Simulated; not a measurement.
Species: neutral meitnerium. Configuration: [Rn] 5f14 6d7 7s2 (a chosen configuration; the ground configuration is not known). Method: scalar-relativistic Kohn-Sham, LDA (Slater exchange, Perdew-Wang correlation), spin-polarised, spherical densities, point nucleus; open shells are filled with parallel spins first (spin-orbit coupling, left out, can overturn this in heavy ions); computed with a radial shooting solver on a logarithmic mesh with Libxc functionals.

Unscreened Slater integrals over Kohn-Sham orbitals (eV). They are taken over the spin-up orbitals.

integral     value
F0(6d,6d)   12.565
F2(6d,6d)   6.5238
F4(6d,6d)   4.3069
F0(6d,7s)   10.410
G2(6d,7s)   3.8710
F0(6d,5f)   16.036
F2(6d,5f)   4.5170
F4(6d,5f)   2.2089
G1(6d,5f)   1.6052
G3(6d,5f)   1.3976
G5(6d,5f)   1.1138
F0(7s,7s)   9.2980
F0(7s,5f)   11.936
G3(7s,5f)  0.48675
F0(5f,5f)   31.641
F2(5f,5f)   16.052
F4(5f,5f)   10.665
F6(5f,5f)   7.9099

Derived for the open shells (J is the average intra-shell exchange parameter used in DFT+U). 6d: Racah B = F2/49 - 5 F4/441 = 0.08431 eV, C = 35 F4/441 = 0.3418 eV, C/B = 4.05, F4/F2 = 0.660, J = (F2 + F4)/14 = 0.7736 eV.

Time and hardware: the calculation behind this took 0.46 s of wall time on one thread (processor not recorded).
